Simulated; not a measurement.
Reaction (redistribution): `[NH2][Ti]([NH2])([OH])[OH]` + `O[Si]1(F)C[SiH2]1` → `[NH2][Ti]([OH])([OH])[F]` + `N[Si]1(O)C[SiH2]1`

Isolated molecules relaxed with PBE0-D4/def2-TZVP; ΔE leaves out vibrations. CCSD(T)/CBS adds triple-zeta CCSD(T) − MP2 to the extrapolated MP2 energy (def2 sets, frozen cores). Functionals use def2-TZVPP. B3LYP here is the variant with VWN-RPA as its local correlation; programs differ in this. For Ti outer-core shells are correlated without core-valence functions, which leaves a few kJ/mol of doubt a bond. Scalar relativity is left out up to krypton. One conformer a species, not always the lowest.

| level | ΔE (kcal/mol) | difference from CCSD(T)/CBS |
| --- | --- | --- |
| PBE-D4 | -9.4 | -3.9 |
| PBE0-D4 | -8.9 | -3.4 |
| ωB97X-V | -8.7 | -3.2 |
| ωB97M-V | -8.1 | -2.6 |
| B2PLYP | -7.2 | -1.7 |
| PBE | -9.4 | -3.9 |
| PBE0 | -8.9 | -3.4 |
| B3LYP | -7.6 | -2.1 |
| HF/def2-TZVPP | -7.0 | -1.5 |
| MP2/def2-TZVPP | -6.6 | -1.1 |
| SCS-MP2/def2-TZVPP | -6.4 | -0.9 |
| CCSD/def2-TZVPP | -6.5 | -1.0 |
| CCSD(T)/def2-TZVPP | -6.4 | -0.9 |
| HF/def2-QZVPP | -7.0 | -1.5 |
| MP2/def2-QZVPP | -6.0 | -0.5 |
| HF/CBS(def2) | -7.0 | -1.5 |
| CCSD(T)/CBS | -5.5 | 0 |

Largest T1 diagnostic among the species: 0.024, so the coupled-cluster value is less sure than usual.

CCSD(T)/CBS has its own doubt, a few kJ/mol and more with outer-core shells, so smaller differences from it don't rank the levels.

Wall-clock times of runs on species here (9 to 12 atoms): PBE-D4/def2-TZVPP single point (4 runs), 2.2 to 2.9 s each; wB97X-V/def2-TZVPP single point (4 runs), 7.5 to 9 s each; MP2/def2-QZVPP single point (4 runs), 14 to 25 s each; CCSD(T)/def2-TZVPP single point (4 runs), 2 to 5.5 min each. They ran on 4 threads of various Arm Neoverse and Intel Xeon processors. The hosts were shared, and the program was a development build.
